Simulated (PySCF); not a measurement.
Computed with ωB97X-D3(BJ)/def2-TZVP // B3LYP-D3(BJ)/def2-SVP run with PySCF. Isolated molecules, 0 K electronic values unless said otherwise. Delta-SCF ions had no search for a lower state. 

Reference species (SMILES): `CC1=C(C)[Si](C)(C)C=C1` (neutral, multiplicity 1).

The HOMO comes out as -8.32 eV and the dipole moment is 0.33 D. The vertical ionisation energy (Delta-SCF) comes out as 7.89 eV.

Changed species: `CC1[SiH2]C(=C(C=1C)C)C`.

### Question
What does the change do to the HOMO, dipole moment and vertical ionisation energy (Delta-SCF)?

### Answer
the HOMO rises by 0.18 eV, to -8.14 eV; the dipole moment rises by 0.79 D, to 1.12 D; the vertical ionisation energy (Delta-SCF) drops by 0.19 eV, to 7.70 eV.
